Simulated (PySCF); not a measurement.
Run record: geometry optimisation, `CBCB(F)F`.

Method: PBE0-D3(BJ)/def2-SVP geometry optimisation, gas phase (PySCF 2.14.0). Start geometry: GFN2-xTB. The input is one job of a driver script: a line of settings, then coordinates in Å.

Command:
```bash
OMP_NUM_THREADS=1 python probes_run.py task.json out
```

Input:
```
{"job": {"xc": "PBE0", "basis": "def2-SVP", "d3": "d3bj", "grid": 1, "shake": 0.01, "kind": "geom"}, "charge": 0, "multiplicity": 1}
C      1.632060    -0.274320     0.589470
B      0.611960    -0.178340    -0.626480
C     -0.714350     0.706790    -0.524930
B     -1.794430    -0.185480     0.087840
F     -1.990950    -0.367330     1.380530
F     -2.690830    -0.868690    -0.641390
H      2.395030     0.506200     0.447250
H      2.149260    -1.194760     0.649950
H      1.143130    -0.036030     1.564590
H      0.831530    -0.760910    -1.605930
H     -0.534280     1.551970     0.157480
H     -0.998440     1.072630    -1.487410
```

Output:
```
step   0  E = -328.73868215  max force = 0.033139
step   1  E = -328.74306156  max force = 0.020853
step   2  E = -328.74352255  max force = 0.013500
step   3  E = -328.74475471  max force = 0.004565
step   4  E = -328.74482511  max force = 0.003581
step   5  E = -328.74495288  max force = 0.000701
step   6  E = -328.74496645  max force = 0.001421
step   7  E = -328.74500227  max force = 0.000651
step   8  E = -328.74500219  max force = 0.000517
step   9  E = -328.74500055  max force = 0.000431
optimisation converged
```

Energies in Eh; «max force» is the largest Cartesian gradient component in Eh/bohr.

Question: How much energy does the optimisation release, in kcal/mol?

Answer: E(step 0) − E(last step) = 0.006318 Eh, which is 4.0 kcal/mol.

Question: Give the first gradient maximum in eV/Å.

Answer: With 1 Eh/bohr = 51.422 eV/Å, 1.704 eV/Å.

Main results: final energy -328.74500 Eh after 9 steps; dipole 1.73 D.

Question: Where do the atoms end?

Answer: 0.049 Å rms from the input after alignment:
```
atom  x, y, z in Å
C1     1.5973   -0.1802    0.6237
B2     0.6141   -0.1097   -0.5850
C3    -0.7364    0.6866   -0.5200
B4    -1.7868   -0.3042    0.0613
F5    -1.9321   -0.4777    1.3652
F6    -2.5563   -1.0512   -0.7099
H7     2.3496    0.6107    0.4253
H8     2.1658   -1.1205    0.6816
H9     1.1448    0.0501    1.6000
H10    0.8948   -0.6805   -1.6190
H11   -0.6562    1.5256    0.1900
H12   -1.0674    1.0176   -1.5147
```

The run took 45 s wall on one thread, Arm Neoverse V1 (aarch64), shared host, and the process peaked at 0.46 GiB of memory.
Labels such as C1 count atoms from 1, the log's own numbers from 0.
